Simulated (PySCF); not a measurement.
B(H)2(Cl)(SH2) (BClH4S), SMILES BCl.S (of its parts, which are bonded in the computed structure), neutral, multiplicity 1. Atoms are numbered in the order given.

```xyz
7

B      0.9419     0.1615     0.0000
H      1.5662     0.0364     1.0189
H      1.5662     0.0364    -1.0189
Cl    -0.2365     1.5552     0.0000
S     -0.1134    -1.5474     0.0000
H     -1.0039    -1.2800    -0.9735
H     -1.0039    -1.2800     0.9735
```

Geometry: PBE0-D3(BJ)/def2-TZVP.

All values below come from PySCF with PBE/def2-TZVPD.

Mulliken values depend strongly on the basis, most of all with diffuse functions as here. ESP charges are fitted to the potential on shells at 1.4 to 2.0 van der Waals radii. Atomic charges (e):

```
atom  Mulliken    IAO  ESP fit  meta-Löwdin
----  --------  -----  -------  -----------
B1        0.13  -0.34      ___        -0.34
H2       -0.02   0.02    -0.06         0.02
H3       -0.02   0.02    -0.06         0.02
Cl4      -0.33  -0.20      ___        -0.20
S5       -0.22   0.25    -0.07         0.25
H6        0.22   0.13      ___         0.13
H7        0.22   0.13      ___         0.13
```

Question: Complete the blanks. (The exact figures need the calculation; the answer reports its results.)

Answer: 
- B1, ESP fit: 0.12
- Cl4, ESP fit: -0.29
- H6, ESP fit: 0.18
- H7, ESP fit: 0.18
